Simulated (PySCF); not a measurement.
1,4-dioxane (C4H8O2) in the twist-boat conformation (D2, no centre of inversion), not the chair (C2h) that the real molecule takes; SMILES C1COCCO1. Atoms are numbered in the order given.

```xyz
14

C     -0.6731     1.1298    -0.3463
C      0.6731     1.1298     0.3463
O      1.4399     0.0000     0.0000
C      0.6731    -1.1298    -0.3463
C     -0.6731    -1.1298     0.3463
O     -1.4399     0.0000     0.0000
H     -1.2463     2.0266    -0.0612
H     -0.5191     1.1738    -1.4431
H      1.2463     2.0266     0.0612
H      0.5191     1.1738     1.4431
H      0.5191    -1.1738    -1.4431
H      1.2463    -2.0266    -0.0612
H     -1.2463    -2.0266     0.0612
H     -0.5191    -1.1738     1.4431
```
Charge 0, spin multiplicity 1.

Geometry optimised at PBE0-D3(BJ)/def2-SVP. Only the twist-boat conformer was computed; it is not the lowest.

Method: ωB97X/def2-TZVP (PySCF).

Symmetry labels are those of D2 in the program's own axes, where the twofold axis through the two oxygens is y (B2 is symmetric about it); in the coordinates above that axis is x.

**Question.** List the valence orbital energies around the gap with their symmetry. (The exact figures need the calculation; the answer reports its results.)

**Answer.** 
```tsv
orbital	symmetry	energy (eV)
HOMO−7	B3	-14.65
HOMO−6	B1	-13.80
HOMO−5	B3	-13.72
HOMO−4	B2	-13.33
HOMO−3	A	-13.29
HOMO−2	A	-10.60
HOMO−1	B1	-10.09
HOMO	B3	-9.58
LUMO	A	3.28
LUMO+1	B1	3.98
LUMO+2	B3	4.23
LUMO+3	A	4.50
```
